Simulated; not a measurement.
**Energy profile**

The step: AlH₃O₂ ([OH][AlH][OH]) + CH₄ → CH₅AlO₂ ([CH3][Al]([OH])[OH]) + H₂; bonds formed: Al1–C6, H2–H5; bonds broken: Al1–H2, H5–C6 (atoms numbered as in the saddle structure below).

```
11
angstrom
Al -0.0496 0.6256 -0.0298
H 1.6920 0.4916 0.0920
O -0.5080 1.1294 -1.5834
O -0.7182 1.1630 1.4338
H 1.1886 -0.4546 0.0539
C 0.0879 -1.4489 -0.0319
H -0.9905 1.9366 -1.7458
H -0.5213 1.9906 1.8641
H 0.6853 -2.1097 0.5998
H 0.0599 -1.8371 -1.0501
H -0.9261 -1.4866 0.3975
```

Electronic energies by CCSD(T) at an estimated basis limit (MP2 extrapolated from triple and quadruple zeta, plus CCSD(T) − MP2 in triple zeta), on PBE0-D4/def2-TZVP structures; CH7AlO2, closed shell; no counterpoise correction. Program: an electronic-structure code. Basis: def2-TZVPP and def2-QZVPP. Cores are frozen in the correlated methods. Extrapolation: Hartree–Fock as exp(−7.88 √X), correlation as X^−2.97.

Question: Give the profile in kJ/mol, counted from the separated reactants. (An estimate is asked for; the value comes from the calculation.)

Answer: By the calculation:
```tsv
point	kJ/mol
separated: AlH3O2 (linked as [OH][AlH][OH]; Al1, H2, O3, O4, H7, H8; singlet) + CH4 (H5, C6, H9, H10, H11; singlet)	0.0
start structure	-7.9
saddle	173.7
end structure	17.4
separated: CH5AlO2 (linked as [CH3][Al]([OH])[OH]; Al1, O3, O4, C6, H7, H8, H9, H10, H11; singlet) + H2 (H2, H5; singlet)	22.6
```

The T1 diagnostic stays at or below 0.013.

For scale, one of the runs: CCSD(T)/def2-TZVPP, 233 basis functions, launched by `dft run in.yaml --threads 4 --pin off --events-out ev --progress --plain --max-ram 9574MiB`. Time: 74 s of wall clock on 4 CPU threads of an Arm Neoverse V1; the host was shared. Peak host memory: 4.2 GiB.
